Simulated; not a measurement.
Results of a calculation; reference values are marked as such.
Rg, configuration [Rn] 5f14 6d10 6f1 (a chosen configuration; the ground configuration is not known). Level of theory: Dirac Kohn-Sham, PBE, spin-unpolarised, spherical densities, point nucleus; open shells fill j = l - 1/2 first (a radial shooting solver on a logarithmic mesh with Libxc functionals).

Radial electron density D(r) = 4 pi r^2 rho(r):

r (bohr),D(r) (e/bohr)
0.001141,83.53
0.001648,114.5
0.002381,149.3
0.003468,181.9
0.005011,199.9
0.007239,195.4
0.01054,174.4
0.01523,168.8
0.02201,200.2
0.03206,224.4
0.04632,194.4
0.06692,199.1
0.09747,224.9
0.1408,162.7
0.2035,176.5
0.2963,120.0
0.4282,71.70
0.6186,63.22
0.901,31.52
1.302,16.33
1.881,6.829
2.718,1.812
3.958,0.2279
5.719,0.01340
8.263,0.01478
12.03,0.05215
17.39,0.07969
25.12,0.02067
36.59,0.0005353

D(r) has 6 maxima, at r = 0.00560, 0.0310, 0.0900, 0.213, 0.494, 16.6 bohr, and minima at 0.0135, 0.0548, 0.156, 0.421, 6.66 bohr, inside which lie 2.23, 10.55, 30.39, 63.58, 110.01 electrons.

Run time: the calculation behind this took 0.41 s on one thread of Arm Neoverse N1. The host was shared with other jobs.
